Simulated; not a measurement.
Dynamic dipole polarisability and lines of the protactinium ion Pa23+, [Xe] 4f14. Calculated with a radial shooting solver on a logarithmic mesh with Libxc functionals: scalar-relativistic Kohn-Sham, LDA (Slater exchange, Perdew-Wang correlation), spin-polarised, spherical densities, finite nucleus; Fermi nuclear charge, rms radius of each element as measured or else 0.836 A^(1/3) + 0.57 fm. Time-dependent linear response with the Hartree and adiabatic LDA kernel, continuum included through the Sternheimer equations, no spin-orbit coupling, so fine structure and intercombination lines are absent. Lines are the poles of the dipole polarisability below minus the highest occupied eigenvalue, found on a grid refined at the orbital gaps; the lowest seven at most are given, and weak or close lines can be missed. The first line takes the name of the lowest orbital gap if no other gap lies below it; otherwise a line is named after a gap within 0.6 % of it, if that gap stands alone.

photon energy (eV)  alpha (bohr^3)
0                           0.2569
33.344                      0.2694
77.803                      0.3490
122.26                      0.9065
166.72                     -0.4082
211.18                    -0.04899
255.64                     -0.1715
300.10                     0.01412
344.55                      0.1484
389.01                     0.01954
433.47                     0.01564
477.93                     0.04609
522.39                     0.09030
566.85                     -0.2282
611.31                    -0.01008
655.77                      0.5142

Lines (eV, oscillator strength): 140.07 (8.851 nm, 5p-5d), f = 5.32; 243.86 (5.084 nm, 5p-6s), f = 1.16; 321.82 (3.853 nm, unassigned), f = 0.947; 346.13 (3.582 nm, 5p-6d), f = 0.339; 401.19 (3.090 nm, unassigned), f = 0.305; 455.84 (2.720 nm, 5p-7d), f = 0.129; 555.49 (2.232 nm, unassigned), f = 2.62. Higher lines, where found, are left out when the end of the mesh affects them. Those listed give 90 % of the static polarisability (sum of f/w^2). Orbital energy gaps for comparison: 5p-5d 119.87 eV; 5p-6s 243.07 eV; 4f-5d 316.57 eV; 5p-6d 345.88 eV; 5s-6p 399.43 eV.

Cost: the run behind this took 24 s on one thread (processor not recorded).
